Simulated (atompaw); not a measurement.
Plane-wave convergence, PAW (atompaw) potential for caesium

Cs, PAW, made with atompaw 4.2.0.5 (LDA (PW92), scalar-relativistic). Core [Kr] 4d10, reference 5s2 5p6 5d0 6s0 6p0 (charge +1). Waves: 5s (bound); 6s (bound, empty); 5p (bound); 6p (bound, empty); 5d (bound, empty); 5d channel at 2.35 Ry. Local part: bessel scheme, radius 2.65 bohr. Core correction: smooth core density matched at 2.55 bohr. Augmentation charge: sinc compensation charge, radius 2.68 bohr; PAW radius 3.00 bohr; waves and projectors: bloechl.

The pseudo-atom Hamiltonian at the reference potential is diagonalised in spherical Bessel functions j_l(qr) that vanish at 20 bohr, with q² up to the cutoff. All-electron valence levels (Ry): 5s -2.3653, 6s -0.4150, 5p -1.3839, 6p -0.2456, 5d -0.3285.

Problem. How do the lowest levels (Ry) of each channel move with the cutoff, and are there ghosts?

Solution.

| cutoff (Ry) | s #1 | s #2 | p #1 | p #2 | d #1 | d #2 | f #1 | f #2 | Σ f·Δε (mRy) |
| --- | --- | --- | --- | --- | --- | --- | --- | --- | --- |
| 8 | -2.3637 | -0.4150 | -1.3744 | -0.2437 | -0.3271 | -0.0919 | -0.0486 | 0.0476 | 60.4 |
| 10 | -2.3649 | -0.4150 | -1.3812 | -0.2451 | -0.3282 | -0.0921 | -0.0486 | 0.0475 | 16.9 |
| 12 | -2.3652 | -0.4150 | -1.3832 | -0.2455 | -0.3285 | -0.0921 | -0.0486 | 0.0475 | 4.3 |
| 15 | -2.3653 | -0.4150 | -1.3838 | -0.2456 | -0.3285 | -0.0922 | -0.0486 | 0.0475 | 0.6 |
| 18 | -2.3653 | -0.4150 | -1.3839 | -0.2456 | -0.3285 | -0.0922 | -0.0486 | 0.0475 | 0.1 |
| 21 | -2.3653 | -0.4150 | -1.3839 | -0.2456 | -0.3285 | -0.0922 | -0.0486 | 0.0475 | 0.0 |
| 400 | -2.3653 | -0.4150 | -1.3839 | -0.2456 | -0.3285 | -0.0922 | -0.0486 | 0.0475 | 0.0 |

Result: no extra level below or beside the all-electron valence levels (s, p, d, f tested); 10 mRy is reached at 12 Ry and 1 mRy at 15 Ry.

Timing: the atompaw run behind this took 2.8 s on one thread (processor not recorded).
